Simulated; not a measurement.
All-electron atom: the tantalum ion Ta53+ in [Ar] 3d1.5 4p0.5 (fractional occupations, a model configuration).

Method: Dirac Kohn-Sham, OLYP, spin-unpolarised, spherical densities, finite nucleus; open shells fill j = l - 1/2 first; Fermi nuclear charge, rms radius 5.3507 fm; computed with a radial shooting solver on a logarithmic mesh with Libxc functionals.

Energy parts (eV):
part                      energy
total                 -351132.54
kinetic                402020.16
electron-nucleus      -793333.45
Hartree                 45278.88
exchange-correlation    -5098.13

Orbitals (lengths in bohr, moments of r in powers of bohr; r(max) is where P^2 peaks; r(90%) holds 90 % of the orbital's charge):
| orbital | occ. | eigenvalue (eV) | r(90%) | <r^2> | r(max) |
|---|---|---|---|---|---|
| 1s1/2 | 2 | -70904.99 | 0.0340 | 0.0004789 | 0.01168 |
| 2s1/2 | 2 | -15121.65 | 0.121 | 0.007197 | 0.06683 |
| 2p1/2 | 2 | -14644.62 | 0.107 | 0.005141 | 0.04977 |
| 2p3/2 | 4 | -13357.04 | 0.117 | 0.006296 | 0.05641 |
| 3s1/2 | 2 | -5768.049 | 0.280 | 0.04217 | 0.1819 |
| 3p1/2 | 2 | -5581.140 | 0.270 | 0.03806 | 0.1695 |
| 3p3/2 | 4 | -5257.899 | 0.286 | 0.04302 | 0.1816 |
| 3d3/2 | 1.5 | -4986.448 | 0.254 | 0.03193 | 0.1400 |
| 3d5/2 | 0 | -4911.322 | 0.259 | 0.03324 | 0.1433 |
| 4p1/2 | 0.5 | -2899.637 | 0.513 | 0.1465 | 0.3603 |
| 4p3/2 | 0 | -2779.388 | 0.535 | 0.1601 | 0.3783 |

The highest occupied level is 4p1/2 at -2899.6 eV. The configuration is held as typed, so some empty levels lie below it. Summed over all electrons, <r^2> = 0.5045 bohr^2, which gives a Langevin (diamagnetic) susceptibility term of -0.4 x 10^-6 cm^3/mol.

The calculation behind this needed 0.13 s of wall time on one thread (processor not recorded).
